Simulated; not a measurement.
Input:

Input:
```yaml
crystal:
  periodic: [false, false, false]
  atoms:
    - {symbol: C, position_ang: [1.58093010, 0.04953942, -0.02995235]}
    - {symbol: C, position_ang: [0.13464178, 0.21458987, 0.11555594]}
    - {symbol: C, position_ang: [-1.00848071, 0.68539638, 0.42164528]}
    - {symbol: C, position_ang: [-1.20181285, -0.59983899, -0.29285054]}
    - {symbol: H, position_ang: [1.92310216, -0.86717315, 0.45622775]}
    - {symbol: H, position_ang: [1.86685404, -0.00290909, -1.08319088]}
    - {symbol: H, position_ang: [2.09874659, 0.89600882, 0.42635425]}
    - {symbol: H, position_ang: [-1.43097948, -1.51079291, 0.25645335]}
    - {symbol: H, position_ang: [-1.48939321, -0.61325378, -1.34223451]}
basis:
  gaussian:
    orbitals: 6-31G*
hamiltonian:
  xc: {name: PBE0}
magnetization: {spin_polarized: true, initial_magnetization: 1}
```

### Question
What final total energy does it print?

### Answer
-155.07001 Eh (PBE0/6-31G*).

It need not be the lowest isomer of its formula.
